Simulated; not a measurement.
Two members of one family (AlH3 adduct), computed with an electronic-structure code in the gas phase. The two geometries come from different levels. Binding counts from free atoms in the multiplicity of their measured ground term, without zero-point energy. The structures are stationary points that may keep the symmetry of their start.

First: Al(SMe2)H3 (singlet, charge 0, r2SCAN-D4/def2-SVP geometry).

```tsv
atom	x (Å)	y (Å)	z (Å)
Al1	0.061	-1.562	1.311
S2	-0.658	0.611	0.387
C3	-1.075	0.120	-1.309
C4	0.954	1.398	0.121
H5	-0.287	-0.529	-1.719
H6	-1.214	1.016	-1.930
H7	-2.019	-0.438	-1.253
H8	1.647	0.689	-0.355
H9	0.828	2.302	-0.491
H10	1.338	1.676	1.112
H11	-1.347	-2.325	1.289
H12	0.667	-1.056	2.703
H13	1.104	-1.903	0.132
```

| level | HOMO (eV) | LUMO (eV) | gap (eV) | binding per atom (eV) |
| --- | --- | --- | --- | --- |
| PBE-D4/def2-SVP | -6.27 | -0.64 | 5.63 | 3.37 |
| BLYP-D4/def2-TZVP | -6.24 | -0.91 | 5.33 | 3.32 |
| r2SCAN-D4/def2-TZVP | -6.63 | -0.75 | 5.88 | 3.35 |
| PBE0-D4/def2-SVP | -7.54 | 0.37 | 7.91 | 3.34 |
| r2SCAN0-D4/def2-TZVP | -7.77 | 0.15 | 7.92 | 3.33 |

Second: Al(PMe2H)H3 (singlet, charge 0, PBE-D4/def2-SVP geometry).

```xyz
14

Al   -0.079   -2.278    0.197
P     0.435    0.088   -0.296
C    -0.903    0.953   -1.219
C     0.709    1.102    1.216
H     1.591    0.409   -1.080
H    -1.029    0.468   -2.206
H    -0.689    2.030   -1.357
H    -1.848    0.830   -0.653
H    -0.175    0.986    1.875
H     1.592    0.708    1.755
H     0.861    2.173    0.983
H    -1.424   -1.907    1.027
H     1.226   -2.691    1.051
H    -0.267   -2.870   -1.293
```

Estimate the same table for the second.


```csv
level,HOMO (eV),LUMO (eV),gap (eV),binding per atom (eV)
PBE-D4/def2-SVP,-6.21,-0.58,5.63,3.34
BLYP-D4/def2-TZVP,-6.18,-0.77,5.41,3.31
r2SCAN-D4/def2-TZVP,-6.56,-0.52,6.04,3.33
PBE0-D4/def2-SVP,-7.45,0.27,7.72,3.32
r2SCAN0-D4/def2-TZVP,-7.70,0.20,7.90,3.31
```

Timing: 18 timed runs behind this (inputs of 13 to 14 atoms) took 1 to 22 s of wall time each (median 3.9 s), on 4 threads of Arm Neoverse V1. Of these: PBE-D4/def2-SVP single point (2 runs, 13 to 14 atoms), 1 to 1.2 s each; BLYP-D4/def2-TZVP single point (2 runs, 13 to 14 atoms), 1.9 to 2 s each; r2SCAN-D4/def2-TZVP single point (6 runs, 13 to 14 atoms), 4 to 22 s each; r2SCAN-D4/def2-SVP relaxation (13 atoms), 22 s. Each time covers all that its run computed. The hosts were shared, and the program was a development build.
